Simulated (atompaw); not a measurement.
# lawrencium (Lr) PAW (atompaw): all-electron and pseudo phase curves

Lr (Z = 103), PAW, made with atompaw 4.2.0.5 (PBE, scalar-relativistic). Core [Xe] 4f14 5d10 6s2, reference 5f14 6p6 6d0 7s2 7p1. Waves: 7s (bound): rc 3.00 bohr; 7s channel at 0.4 Ry: rc 3.00 bohr; 6p (bound): rc 2.15 bohr; 7p (bound): rc 2.25 bohr; 6d (bound, empty): rc 3.00 bohr; 6d channel at 0.55 Ry: rc 3.00 bohr; 5f (bound): rc 1.00 bohr; 5f channel at 0.05 Ry: rc 1.00 bohr. Local part: bessel scheme, radius 2.50 bohr. Core correction: smooth core density matched at 2.10 bohr. Augmentation charge: besselshape compensation charge, radius 2.60 bohr; PAW radius 3.00 bohr; waves and projectors: custom polynom gramschmidtortho.

The phase is arctan(r·u′/u) with u = r·R(r), unwrapped; energies in Ry, scanned from -4 to 5 Ry. A pole is an energy at which the radial function vanishes at the test radius. The pseudo phase is shifted by a multiple of π to meet the all-electron one at the reference energy, and phase errors are pseudo minus all-electron; the curves can meet again beyond the range given. Levels narrower than the energy grid can be missing from the lists of poles.

```json
{"channel": "s", "radius (bohr)": "3.02", "reference energy (Ry)": "-0.48", "poles, all-electron": "1.23", "poles, pseudo": "1.19, 1.38", "unbroken range about the reference energy with phases within 0.05 rad": "below 1.3", "phase error 1 Ry above the reference energy (rad)": "-0.000"}
{"channel": "p", "radius (bohr)": "3.02", "reference energy (Ry)": "-0.14", "poles, all-electron": "-2.29, 3.13", "poles, pseudo": "-2.29, 3.22", "unbroken range about the reference energy with phases within 0.05 rad": "the whole range", "phase error 1 Ry above the reference energy (rad)": "+0.005"}
{"channel": "d", "radius (bohr)": "3.02", "reference energy (Ry)": "-0.22", "poles, all-electron": "0.48", "poles, pseudo": "0.48", "unbroken range about the reference energy with phases within 0.05 rad": "the whole range", "phase error 1 Ry above the reference energy (rad)": "+0.000"}
{"channel": "f", "radius (bohr)": "3.02", "reference energy (Ry)": "-1.05", "poles, all-electron": "-1.03, 3.38", "poles, pseudo": "-1.03, 3.45", "unbroken range about the reference energy with phases within 0.05 rad": "the whole range", "phase error 1 Ry above the reference energy (rad)": "+0.000"}
```

Phases in the d channel:

| E (Ry) | all-electron | pseudo |
| --- | --- | --- |
| -4.00 | 1.399 | 1.399 |
| -3.76 | 1.393 | 1.393 |
| -3.52 | 1.386 | 1.386 |
| -3.28 | 1.379 | 1.379 |
| -3.04 | 1.370 | 1.370 |
| -2.80 | 1.360 | 1.361 |
| -2.56 | 1.349 | 1.349 |
| -2.32 | 1.335 | 1.335 |
| -2.08 | 1.318 | 1.319 |
| -1.84 | 1.297 | 1.297 |
| -1.60 | 1.270 | 1.270 |
| -1.36 | 1.231 | 1.231 |
| -1.12 | 1.173 | 1.173 |
| -0.88 | 1.072 | 1.073 |
| -0.64 | 0.856 | 0.856 |
| -0.40 | 0.206 | 0.206 |
| -0.16 | -0.903 | -0.903 |
| 0.08 | -1.338 | -1.338 |
| 0.32 | -1.504 | -1.504 |
| 0.56 | -1.595 | -1.595 |
| 0.80 | -1.659 | -1.659 |
| 1.04 | -1.712 | -1.712 |
| 1.28 | -1.764 | -1.764 |
| 1.52 | -1.822 | -1.821 |
| 1.76 | -1.894 | -1.893 |
| 2.00 | -1.997 | -1.994 |
| 2.24 | -2.164 | -2.158 |
| 2.48 | -2.480 | -2.461 |
| 2.72 | -3.078 | -3.034 |
| 2.96 | -3.744 | -3.700 |
| 3.20 | -4.125 | -4.097 |
| 3.44 | -4.319 | -4.299 |
| 3.68 | -4.430 | -4.415 |
| 3.92 | -4.502 | -4.489 |
| 4.16 | -4.552 | -4.541 |
| 4.40 | -4.590 | -4.579 |
| 4.64 | -4.619 | -4.609 |
| 4.88 | -4.643 | -4.633 |

The atompaw run behind this took 7.3 s of wall time on one thread (processor not recorded).
